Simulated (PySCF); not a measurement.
## Two-component Hartree-Fock for Np⁹⁰⁺ (neptunium, charge +90)

Start: [He] 2s1; 2s1/2 filled at m_j = +1/2. Calculated with PySCF 2.14 in an even-tempered Gaussian basis (16 s from 94 bohr⁻², ratio 2.4; 13 p from 120 bohr⁻², ratio 2.4; 5 d from 380 bohr⁻², ratio 2.6; 4 f from 560 bohr⁻², ratio 2.6): generalised Hartree-Fock with the X2C-1e Hamiltonian and a Gaussian nucleus; one run each with spin-orbit coupling (SO) switched off, then screened by Boettger's factors.

| spinor shell | electrons | ε, spin-free (eV) | ε, screened SO (eV) | weight of nominal j (screened SO) | rms radius, screened SO (bohr) |
| --- | --- | --- | --- | --- | --- |
| 1s1/2 | 2 | -132687.2 | -132687.2 | 1.000 | 0.0149 |
| 2s1/2 | 1 | -33782.8 | -33782.8 | 1.000 | 0.0584 |

```
   quantity     spin-free   screened SO
E (hartree)  -11120.09746  -11120.09746
        M_J           1/2           1/2
       ⟨J²⟩         0.750         0.750
       ⟨L²⟩         0.000         0.000
       ⟨S²⟩         0.750         0.750
```

Each row is a mean over spinors that exchange with the open shell spreads.

Breit and QED terms are absent; they matter most for the inner s and p1/2 levels.

Densities and radii are taken from the X2C orbitals without a picture-change correction, which distorts them close to the nucleus.

Without spin-orbit coupling the j labels of p, d and f shells carry no meaning; the spin-free column gives the mean over the occupied spinors of each nl shell.
